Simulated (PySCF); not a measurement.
C$_{2}$H$_{3}$O$_{3}$, charge -1, singlet, at a GFN2-xTB geometry (a state made from the parent by changing its charge) (in this run its highest filled SCF level lies above zero, so its values depend strongly on the basis, on diffuse functions most of all); BLYP/3-21G (PySCF).

The PySCF input:
```python
from pyscf import gto, scf, dft

mol = gto.M(
    atom='''
C    -1.76589659   -0.11200047   -0.02743657
O    -0.53735807   -0.74233537   -0.16976307
C     0.66761693    0.10054869    0.02363803
O     1.68793855   -0.54610880   -0.12263381
O     0.45977678    1.27447752    0.29095665
H    -1.60536946    0.94715191    0.21412266
H    -2.34484808   -0.58188131    0.78119396
H    -2.34296257   -0.18482680   -0.96100357
''',
    basis='3-21g',
    charge=-1,
    verbose=4,
)

mf = dft.RKS(mol)
mf.xc = 'blyp'
mf.kernel()
```

What the program printed (banner, timings and long lists left out):

```
PySCF version 2.14.0

[INPUT] verbose = 4
[INPUT] num. atoms = 8
[INPUT] num. electrons = 40
[INPUT] charge = -1
[INPUT] spin (= nelec alpha-beta = 2S) = 0
[INPUT] symmetry False subgroup None
[INPUT] Mole.unit = angstrom
[INPUT] Symbol           X                Y                Z      unit          X                Y                Z       unit  Magmom
[INPUT]  1 C     -1.765896590000  -0.112000470000  -0.027436570000 AA   -3.337060919403  -0.211650214123  -0.051847603097 Bohr   0.0
[INPUT]  2 O     -0.537358070000  -0.742335370000  -0.169763070000 AA   -1.015459583125  -1.402810541878  -0.320805708365 Bohr   0.0
[INPUT]  3 C      0.667616930000   0.100548690000   0.023638030000 AA    1.261613153823   0.190009486284   0.044669402824 Bohr   0.0
[INPUT]  4 O      1.687938550000  -0.546108800000  -0.122633810000 AA    3.189741574595  -1.031996066215  -0.231744314512 Bohr   0.0
[INPUT]  5 O      0.459776780000   1.274477520000   0.290956650000 AA    0.868852192634   2.408413464715   0.549828382621 Bohr   0.0
[INPUT]  6 H     -1.605369460000   0.947151910000   0.214122660000 AA   -3.033708608141   1.789857708259   0.404633184463 Bohr   0.0
[INPUT]  7 H     -2.344848080000  -0.581881310000   0.781193960000 AA   -4.431120674912  -1.099596312903   1.476242634564 Bohr   0.0
[INPUT]  8 H     -2.342962570000  -0.184826800000  -0.961003570000 AA   -4.427557577407  -0.349272032480  -1.816033552029 Bohr   0.0

nuclear repulsion = 173.649828680778
number of shells = 31
number of NR pGTOs = 84
number of NR cGTOs = 51
basis = 3-21g
ecp = {}

******** <class 'pyscf.dft.rks.RKS'> ********
method = RKS
initial guess = minao
damping factor = 0
level_shift factor = 0
DIIS = <class 'pyscf.scf.diis.CDIIS'>
diis_start_cycle = 1
diis_space = 8
diis_damp = 0
SCF conv_tol = 1e-09
SCF conv_tol_grad = None
SCF max_cycles = 50
direct_scf = True
direct_scf_tol = 1e-13
XC library pyscf.dft.libxc version 7.1.2
    S. Lehtola, C. Steigemann, M. J. T. Oliveira, and M. A. L. Marques,  SoftwareX 7, 1–5 (2018)
XC functionals = blyp
    A. D. Becke,  Phys. Rev. A 38, 3098 (1988)
    C. Lee, W. Yang, and R. G. Parr,  Phys. Rev. B 37, 785 (1988)
    B. Miehlich, A. Savin, H. Stoll, and H. Preuss,  Chem. Phys. Lett. 157, 200 (1989)
radial grids:
    Treutler-Ahlrichs [JCP 102, 346 (1995); DOI:10.1063/1.469408] (M4) radial grids

becke partition: Becke, JCP 88, 2547 (1988); DOI:10.1063/1.454033
pruning grids: <function nwchem_prune>
grids dens level: 3
symmetrized grids: False
atomic radii adjust function: <function treutler_atomic_radii_adjust>
small_rho_cutoff = 0
Set gradient conv threshold to 3.16228e-05
Initial guess from minao.
tot grids = 99912
init E= -302.452674124462
  HOMO = -0.332851638517435  LUMO = -0.0254497813574379  gap/eV = 8.36483
cycle= 1 E= -301.641302738456  delta_E= 0.811  |g|= 1.33  |ddm|= 2.97
  HOMO = 0.244406533938966  LUMO = 0.283746990202876  gap/eV = 1.07051
cycle= 2 E= -300.545404020267  delta_E=  1.1  |g|= 2.63  |ddm|= 6.94
  HOMO = 0.0631230652337091  LUMO = 0.298979666302137  gap/eV = 6.41799
cycle= 3 E= -301.900704845092  delta_E= -1.36  |g|= 0.494  |ddm|= 6.59
  HOMO = 0.0705829204026331  LUMO = 0.294934141357109  gap/eV = 6.10491
cycle= 4 E= -301.941135107596  delta_E= -0.0404  |g|= 0.293  |ddm|= 0.74
  HOMO = 0.073048023090196  LUMO = 0.281440918203395  gap/eV = 5.67066
cycle= 5 E= -301.953843192956  delta_E= -0.0127  |g|= 0.121  |ddm|= 0.316
  HOMO = 0.071408631348699  LUMO = 0.286876705044919  gap/eV = 5.86318
cycle= 6 E= -301.956720562951  delta_E= -0.00288  |g|= 0.0396  |ddm|= 0.143
  HOMO = 0.0708868762032875  LUMO = 0.289104994433476  gap/eV = 5.93802
cycle= 7 E= -301.956992804217  delta_E= -0.000272  |g|= 0.016  |ddm|= 0.0461
  HOMO = 0.0701623733404482  LUMO = 0.289320557224403  gap/eV = 5.96360
cycle= 8 E= -301.957043538897  delta_E= -5.07e-05  |g|= 0.000642  |ddm|= 0.0128
  HOMO = 0.0699764445385749  LUMO = 0.289315073724109  gap/eV = 5.96851
cycle= 9 E= -301.957043600615  delta_E= -6.17e-08  |g|= 0.000333  |ddm|= 0.00129
  HOMO = 0.0700320057393653  LUMO = 0.289290950103416  gap/eV = 5.96634
cycle= 10 E= -301.957043628474  delta_E= -2.79e-08  |g|= 7.98e-05  |ddm|= 0.000564
  HOMO = 0.0700238718069741  LUMO = 0.289296833014757  gap/eV = 5.96672
cycle= 11 E= -301.957043630204  delta_E= -1.73e-09  |g|= 8.23e-06  |ddm|= 0.000127
  HOMO = 0.0700242497045118  LUMO = 0.289296968431936  gap/eV = 5.96671
cycle= 12 E= -301.95704363022  delta_E= -1.67e-11  |g|= 5.02e-07  |ddm|= 1.05e-05
  HOMO = 0.0700243043440252  LUMO = 0.289296982879448  gap/eV = 5.96671
Extra cycle  E= -301.957043630221  delta_E= -6.82e-13  |g|= 1.19e-06  |ddm|= 1.91e-06
converged SCF energy = -301.957043630221
```
